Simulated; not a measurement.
Relaxation path of C3H12Si2 (intended: SMILES CC[Si@H](C)[SiH3]) (every atom displaced at random, sigma 0.10 A). Method: PBE/def2-TZVP, restricted.

SMILES: CC[Si@H](C)[SiH3]
```xyz
17

C     -1.0678     1.8999    -0.2416
C     -1.3970     0.2384     0.0407
Si     0.0455    -0.5038    -0.3854
C      0.0708    -2.2444    -0.0044
Si     2.0356     0.3515     0.7987
H     -0.3926     2.4789     0.0485
H     -2.2228     2.4268    -0.2003
H     -1.0862     2.1693    -1.4784
H     -1.6259     0.3168     1.1569
H     -2.1317    -0.1593    -0.3905
H      0.6738    -0.2429    -1.7805
H     -0.0634    -2.5104     0.8154
H      0.8053    -2.7620    -0.4775
H     -0.7790    -2.5819    -0.6477
H      2.1979     1.5460     0.4140
H      1.7984     0.0064     2.0912
H      3.1393    -0.4293     0.2410
```
Charge 0, spin multiplicity 1.

Energy above the end point at the optimiser's evaluations (trial steps that it rejected included):

```tsv
evaluation	kcal/mol
1	145.26
2	20.24
3	1.99
4	0.52
5	0.03
6	0.01
7	0.00
8	0.00
9	0.00
10	0.00
11	0.00
12	0.00
```

Distances along the way (Å):

```csv
evaluation,Si5–H15,C4–H12,C2–Si3
1,1.27,0.87,1.68
3,1.49,1.09,1.85
5,1.50,1.10,1.90
7,1.50,1.10,1.90
9,1.50,1.10,1.90
12,1.50,1.10,1.90
```

Outcome: the intended bonds are there; minimum (C1).
